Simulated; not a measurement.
A set of 12 reactions (hydrogenolysis), with CCSD(T)/CBS values in kJ/mol:

```tsv
reaction	ΔE
`[SiH3][O][Ge][Cl]` + H₂ → `[SiH3][O][GeH]` + HCl	138.1
`N[Si](Cl)(Cl)[Si](N)(Cl)Cl` + H₂ → `N[SiH](Cl)[Si](N)(Cl)Cl` + HCl	76.7
`CCB(S)O[SiH3]` + H₂ → `CCBO[SiH3]` + H₂S	57.7
`C=N[SiH](C)Cl` + H₂ → `C=N[SiH2]C` + HCl	98.9
`C[N](C)[Ga]([F])[Br]` + H₂ → `[F][GaH][Br]` + `CNC`	27.4
`BCC(F)Br` + H₂ → `BCCBr` + H–F	-98.4
`S[SiH]1CN1` + H₂ → `C1N[SiH2]1` + H₂S	47.4
`[NH2][AlH][N]([SiH3])[SiH3]` + H₂ → `[AlH2][N]([SiH3])[SiH3]` + NH₃	76.9
`C[CH2][In]([F])[Cl]` + H₂ → `C[CH2][InH][F]` + HCl	103.3
`FC1([SiH2]S)BC1` + H₂ → `S[SiH2]C1BC1` + H–F	-149.6
`O=C=N[Si](F)(Cl)Cl` + H₂ → `F[SiH](Cl)Cl` + `N=C=O`	76.7
`C#C[Se]C` + H₂ → `C#C[SeH]` + CH₄	-59.9
```

Calculated with an electronic-structure code (gas phase, PBE0-D4/def2-TZVP geometries, no zero-point term in ΔE). CCSD(T)/CBS adds triple-zeta CCSD(T) − MP2 to the extrapolated MP2 energy (def2 sets, frozen cores). This one scheme is used for every species. Functionals use def2-TZVPP. B3LYP here is the variant with VWN-RPA as its local correlation; programs differ in this. Elements past krypton have def2 core potentials. For Br, Ga, Ge, In, Se outer-core shells are correlated without core-valence functions, which leaves a few kJ/mol of doubt a bond. Scalar relativity is left out up to krypton. Each species was taken in one conformer, which may not be the lowest.

**Question.** Give the mean, mean absolute and largest difference (level minus CCSD(T)/CBS, kJ/mol) for: PBE-D4, r2SCAN-D4, PBE0-D4, B3LYP-D4, ωB97X-V, ωB97M-V, B2PLYP, r2SCAN, PBE0, B3LYP, SCS-MP2/def2-TZVPP, CCSD(T)/def2-TZVPP, HF/def2-QZVPP, CCSD/CBS(def2). (Best estimate.)

**Answer.** Computed: 
```tsv
level	mean	mean absolute	largest
PBE-D4	3.2	7.2	21.2
r2SCAN-D4	6.1	7.3	20.7
PBE0-D4	-0.6	4.3	-12.9
B3LYP-D4	2.1	4.4	17.2
ωB97X-V	-0.7	5.8	15.8
ωB97M-V	0.2	4.7	13.2
B2PLYP	-2.7	5.4	-11.1
r2SCAN	4.5	6.4	20.5
PBE0	-5.7	8.1	-21.9
B3LYP	-7.1	11.7	-24.1
SCS-MP2/def2-TZVPP	-0.8	1.9	-3.5
CCSD(T)/def2-TZVPP	-2.7	3.5	-7.9
HF/def2-QZVPP	-16.2	16.2	-36.6
CCSD/CBS(def2)	-4.5	4.5	-7.1
```

The largest T1 diagnostic in the set is 0.018, for `N=C=O` (customary mark 0.02).

CCSD(T)/CBS is a level of theory with its own doubt, and the functionals carry their triple-zeta basis error, so these figures describe this set and don't rank the functionals.

Wall times of runs on species here (2 to 15 atoms): PBE-D4/def2-TZVPP single point (32 runs), 0.1 to 4.1 s each on 2 to 4 threads, plus one NVIDIA H100 GPU for 4 of the runs; CCSD(T)/def2-QZVPP single point (7 runs), 0.15 to 28 s each on 2 threads; wB97M-V/def2-TZVPP single point (32 runs), 0.15 to 20 s each on 2 to 4 threads, plus one NVIDIA H100 GPU for 4 of the runs; PBE0-D4/def2-TZVP vibrational analysis (23 runs), 0.15 s to 4 min each on 2 to 4 threads, plus one NVIDIA H100 GPU for one of the runs. They ran on various AMD EPYC, Arm Neoverse and Intel Xeon processors (where recorded). Some hosts and some GPUs were shared, so the times are rough. The program was a development build.
